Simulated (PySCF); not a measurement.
CH4AlClOS, singlet, geometry from GFN2-xTB (such geometries of metal compounds can be far from the true shape), with bond 5-4 at 2.4 times its length. Base run: CASSCF(6,4)/6-31G (PySCF).

PySCF was given this input:
```python
from pyscf import gto, scf, mcscf
import numpy

mol = gto.Mole()
mol.atom = '''
    Al   -0.06886217    0.06158581    0.05709731
    Cl   -1.72935969    1.05822104    0.66887095
    O    -0.04646070   -0.84689150   -1.31030184
    C     0.05780529   -1.63435824   -2.46378976
    H    -1.01282525   -3.98516875   -2.02624180
    H    -0.46757657   -1.14965725   -3.28934336
    H     1.10813424   -1.76347866   -2.73210353
    S     1.79847966    0.14815234    1.20726711
    H     1.29123556    0.94746917    2.13873353
'''
mol.basis = '6-31g'
mol.verbose = 4
mol.build()

mf = scf.RHF(mol)
mf.kernel()
mc = mcscf.CASSCF(mf, 4, 6)
mc.fix_spin_(ss=0.0)
mc.kernel()
occ = numpy.linalg.eigvalsh(mc.fcisolver.make_rdm1(mc.ci, mc.ncas, mc.nelecas))[::-1]
ss = mc.fcisolver.spin_square(mc.ci, mc.ncas, mc.nelecas)[0]
print('natural occupations', occ.round(4), ' <S^2>', round(ss, 4))
```

Each row names what was changed in the base input (with any setting that the change needs).

| change | ΔE vs base (mEh) | natural occupations | <S^2> of the state | core-seconds (rough) |
|---|---|---|---|---|
| base | 0.000 | 2.00 2.00 1.46 0.54 | 0.00 | 20 |
| active space = 4 electrons, 3 orbitals | 0.036 | 2.00 1.46 0.54 | 0.00 | 20 |
| active space = 6 electrons, 6 orbitals | ___ | ___ | 0.00 | 5 |
| active space = 8 electrons, 7 orbitals | ___ | ___ | 0.00 | 10 |
| correction = SC-NEVPT2 | -321.7 | 2.00 2.00 1.46 0.54 | 0.00 | 20 |
| conv_tol = 1e-5 | 0.207 | 2.00 2.00 1.45 0.55 | 0.00 | 7 |
| fix_spin_ = off | 0.000 | 2.00 2.00 1.46 0.54 | 0.00 | 20 |
| state_average = 2 states | 20.097 | - | - | 20 |
| start = MP2 natural orbitals | 0.001 | 2.00 2.00 1.46 0.54 | 0.00 | 10 |
| solver = newton | 0.000 | 2.00 2.00 1.46 0.54 | 0.00 | 20 |
| orbitals = fixed (CASCI) | ___ | ___ | 0.00 | 1 |

**Question.** Some entries are withheld; supply them.

**Answer.** 
- active space = 6 electrons, 6 orbitals, ΔE vs base (mEh): -20.142
- active space = 6 electrons, 6 orbitals, natural occupations: 1.99 1.98 1.45 0.55 0.02 0.01
- active space = 8 electrons, 7 orbitals, ΔE vs base (mEh): -21.230
- active space = 8 electrons, 7 orbitals, natural occupations: 2.00 1.99 1.98 1.45 0.55 0.02 0.01
- orbitals = fixed (CASCI), ΔE vs base (mEh): 33.291
- orbitals = fixed (CASCI), natural occupations: 2.00 2.00 1.58 0.42

Active orbitals are taken around the Fermi level unless the row says otherwise; CASSCF can end in different local minima, and two programs can end on different orbitals. State-averaged rows give the lowest state.
